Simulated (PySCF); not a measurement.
Al2(mu-NH2)2(H)4 (Al2H8N2), SMILES [NH2][AlH2].[NH2][AlH2] (of the two monomers; the molecule is their bridged dimer), neutral, multiplicity 1.

Geometry: B3LYP-D3(BJ)/def2-SVP. The isomer is the one that the SMILES or the coordinates give; other isomers of the formula were not compared.

Computed with M06-2X/def2-TZVP run with PySCF.

The molecule is in vacuum.

Computed frontier levels, gap, dipole moment and polarisability:
- highest occupied level: -9.15 eV
- lowest empty level: 0.31 eV
- orbital gap: 9.46 eV
- dipole moment: 0.00 D
- quadrupole, principal values (traceless, Buckingham form, about the centre of nuclear charge): -14.82, -4.62, 19.44 D·Å
- mean static polarisability: 68.3 bohr³ (10.12 Å³)
- polarisability, principal values: 62.6, 67.1, 75.3 bohr³
